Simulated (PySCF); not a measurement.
C3H4F2Si.
SMILES with atom numbers: `[F:1][CH2:2][C:3]#[C:4][SiH2:5][F:6]` (hydrogens: H7, H8 on C2; H9, H10 on Si5)

Cartesian coordinates in Å at the PBE0-D3(BJ)/def2-SVP level; atoms count from 1:
```xyz
10
C3H4F2Si angstrom
F     -2.8504    1.0417   -0.1375
C     -2.2051   -0.1421   -0.3638
C     -0.7694   -0.0318   -0.1327
C      0.4314    0.0382    0.0568
Si     2.2318    0.1437    0.3392
F      2.8752   -1.3232    0.0756
H     -2.3867   -0.4575   -1.4063
H     -2.6259   -0.9139    0.3044
H      2.5062    0.5241    1.7484
H      2.8433    1.0992   -0.6193
```

Jobs on this species (10 atoms, 54 electrons) with PySCF (density fitting). Hardware of each: one thread, Arm Neoverse V1 (aarch64) (shared host). The host was shared with other jobs, so the times are rough. Peak memory is the resident size of the whole Python process, interpreter and libraries included.

| level and settings | work | basis functions | SCF cycles | wall time | peak memory |
| --- | --- | --- | --- | --- | --- |
| delta-SCF UKS SCAN, pcX-1 on the ionised atom, pcseg-1 elsewhere, spin-free X2C | ΔSCF core ionisation, 7 holes | 130 | ? | ? | ? |
| delta-SCF UKS SCAN, pcX-2 on the ionised atom, pcseg-1 elsewhere, spin-free X2C | ΔSCF core ionisation, 7 holes | 150 | ? | ? | ? |
| delta-SCF UKS PBE0, pcX-2 on the ionised atom, pcseg-1 elsewhere, spin-free X2C | ΔSCF core ionisation, 7 holes | 150 | 107 | 44 s | 0.53 GiB |
| delta-SCF UKS PBE, pcX-2 on the ionised atom, pcseg-1 elsewhere, spin-free X2C | ΔSCF core ionisation, 7 holes | 150 | 121 | 22 s | 0.52 GiB |
| delta-SCF UKS SCAN, pcX-2 on the ionised atom, pcseg-1 elsewhere, non-relativistic | ΔSCF core ionisation, 7 holes | 150 | 126 | 35 s | 0.52 GiB |
| delta-SCF UKS SCAN, def2-TZVP on the ionised atom, pcseg-1 elsewhere, spin-free X2C | ΔSCF core ionisation, 7 holes | 127 | 126 | 33 s | 0.52 GiB |
| delta-SCF UKS HF, pcX-2 on the ionised atom, pcseg-1 elsewhere, spin-free X2C | ΔSCF core ionisation, 7 holes | 150 | 120 | 33 s | 0.53 GiB |
| PBE0-D3(BJ)/def2-SVP, grid level 1 | geometry optimisation from a GFN2-xTB start shaken at random | 108 | 63 | 38 s | 0.43 GiB |
| delta-SCF UKS B3LYP, pcX-2 on the ionised atom, pcseg-1 elsewhere, spin-free X2C | ΔSCF core ionisation, 7 holes | 150 | 108 | 51 s | 0.59 GiB |

**Question.** Fill in the missing figures.

**Answer.** 
- delta-SCF UKS SCAN, pcX-1 on the ionised atom, pcseg-1 elsewhere, spin-free X2C; ΔSCF core ionisation, 7 holes: 29 s, 0.52 GiB, 126 SCF cycles
- delta-SCF UKS SCAN, pcX-2 on the ionised atom, pcseg-1 elsewhere, spin-free X2C; ΔSCF core ionisation, 7 holes: 36 s, 0.47 GiB, 127 SCF cycles

**Question.** What do all jobs in the table cost together?

**Answer.** About 5.3 min; the longest takes about 16 % of that, and about 2.3 times as long as the shortest.
